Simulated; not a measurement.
**Energy profile**

The step: C₂H₉NSi (CN(C)[SiH3]) + CF₃ ([F][C]([F])[F]) → C₂H₈NSi ([CH2][N]([CH3])[SiH3]) + CHF₃ ([F][CH]([F])[F]); bonds formed: H1–C6; bonds broken: H1–C2 (atoms numbered as in the saddle structure below).

H1  (1.003, 0.588, 0.705)
C2  (1.134, 0.104, -0.426)
N3  (-0.097, -0.350, -0.939)
C4  (-1.023, 0.693, -1.323)
Si5  (-0.674, -1.948, -0.594)
C6  (0.714, 1.134, 2.122)
F7  (1.057, 2.414, 2.222)
F8  (1.372, 0.434, 3.040)
F9  (-0.594, 1.018, 2.344)
H10  (1.558, 0.925, -1.013)
H11  (1.860, -0.701, -0.299)
H12  (-0.545, 1.377, -2.033)
H13  (-1.367, 1.283, -0.464)
H14  (-1.899, 0.260, -1.811)
H15  (-1.669, -2.297, -1.638)
H16  (-1.331, -2.081, 0.739)
H17  (0.500, -2.856, -0.632)
(Å)

Electronic energies by CCSD(T) at an estimated basis limit (MP2 extrapolated from triple and quadruple zeta, plus CCSD(T) − MP2 in triple zeta), on PBE0-D4/def2-TZVP structures; C3H9F3NSi, doublet; no counterpoise correction; spin–orbit coupling, which lowers free halogen atoms and radicals such as OH and SH, is left out. Computed with an electronic-structure code (basis: def2-TZVPP and def2-QZVPP); correlated methods freeze the cores; orbitals are unrestricted. Extrapolation: Hartree–Fock as exp(−7.88 √X), correlation as X^−2.97.

Question: Give the profile in kJ/mol, counted from the separated reactants. (To be estimated.)

Answer: The calculation gives:
| point | kJ/mol |
| --- | --- |
| separated: C2H9NSi (linked as [CH3][N]([CH3])[SiH3]; H1, C2, N3, C4, Si5, H10, H11, H12, H13, H14, H15, H16, H17; singlet) + CF3 (linked as [F][C]([F])[F]; C6, F7, F8, F9; doublet) | 0.0 |
| start structure | -7.2 |
| saddle | 31.1 |
| end structure | -77.7 |
| separated: CHF3 (linked as [F][CH]([F])[F]; H1, C6, F7, F8, F9; singlet) + C2H8NSi (linked as [CH2][N]([CH3])[SiH3]; C2, N3, C4, Si5, H10, H11, H12, H13, H14, H15, H16, H17; doublet) | -63.1 |

No T1 diagnostic of these runs exceeds 0.016. ⟨S²⟩ of the unrestricted Hartree–Fock references: 0.75 to 0.78 (a pure state has 0.75).

Radical steps of this kind take place in plasma deposition and etching.

For scale, one of the runs: CCSD(T)/def2-TZVPP, 385 basis functions, launched by `dft run in.yaml --threads 4 --pin off --events-out ev --progress --plain --max-ram 66560MiB --backend cuda --devices 0, --max-vram 37GiB`. Hardware: 4 CPU threads of an AMD EPYC 7R13 and a share of one NVIDIA H100, shared host. Wall time 3.1 min; peak host memory 1.7 GiB.
